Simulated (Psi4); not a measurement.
CH2O, charge +1, doublet, at a GFN2-xTB geometry (a state made from the parent by changing its charge; the spin is typed, not shown lowest).

Here is a job for Psi4.
```
memory 2 GB

molecule {
1 2
  O    -0.03282624    0.01563423    0.66000056
  C     0.02426403   -0.01155629   -0.48784984
  H     0.03481101    0.87705073   -1.19906748
  H     0.08221469   -0.93278685   -1.15383796
}

set basis 3-21g
set reference uks

energy('pbe0')
print_variables()
```

Problem. Estimate the <S^2> that PBE0/3-21G run with Psi4 returns for this input.

Solution. 0.760

Problem. What is the computed number of basis functions (PBE0/3-21G)?

Solution. 22

Problem. Estimate the total energy that PBE0/3-21G returns for this input.

Solution. -113.3308 Eh

Problem. Give the nuclear repulsion energy at the level PBE0/3-21G.

Solution. 32.0965 Eh

These values belong to the state on which the SCF converged, which isn't shown to be the lowest.
